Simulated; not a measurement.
Question: The table gives one normalised radial function P(r) = r R(r) of Rg48+ in [Kr] 4d10 4f14 5s2 5p1 (r in bohr). Calculated with a radial shooting solver on a logarithmic mesh with Libxc functionals: scalar-relativistic Kohn-Sham, PBE, spin-unpolarised, spherical densities, finite nucleus; Fermi nuclear charge, rms radius 6.05 fm (estimated from 0.836 A^(1/3) + 0.57 fm).

| r | P |
|---|---|
| 0.0006627 | 0.2702 |
| 0.0008561 | 0.3059 |
| 0.001106 | 0.3426 |
| 0.001429 | 0.3781 |
| 0.001845 | 0.4096 |
| 0.002384 | 0.4323 |
| 0.003079 | 0.4400 |
| 0.004009 | 0.4234 |
| 0.005179 | 0.3732 |
| 0.00669 | 0.2791 |
| 0.008642 | 0.1338 |
| 0.01116 | -0.0611 |
| 0.01442 | -0.2869 |
| 0.01863 | -0.4976 |
| 0.02406 | -0.6169 |
| 0.03108 | -0.5512 |
| 0.04015 | -0.2374 |
| 0.05186 | 0.2752 |
| 0.067 | 0.7527 |
| 0.08654 | 0.8222 |
| 0.1118 | 0.2413 |
| 0.1444 | -0.7132 |
| 0.1865 | -1.2008 |
| 0.2429 | -0.4861 |
| 0.3138 | 0.9733 |
| 0.4053 | 1.8840 |
| 0.5236 | 1.5631 |
| 0.6763 | 0.6930 |
| 0.8736 | 0.1563 |
| 1.128 | 0.0156 |
| 1.458 | 0.0006 |

Which n and l does it have? It may be an empty orbital.

Answer: n = 5, l = 0: the number of nodes gives n - l - 1 = 4, the rise at small r (about r^(l+1), flatter next to the nucleus through relativity) gives l, and the extent must fit the shell. The curve is that of 5s. 5s: eigenvalue -2366.5 eV, 4 radial nodes at r = 0.0104, 0.0455, 0.120, 0.266 bohr, <r> = 0.428 bohr, 90 % of the charge inside 0.595 bohr.

Cost: the run behind this took 0.17 s of wall time on one thread of Arm Neoverse N1. The host was shared with other jobs, which can slow a run.
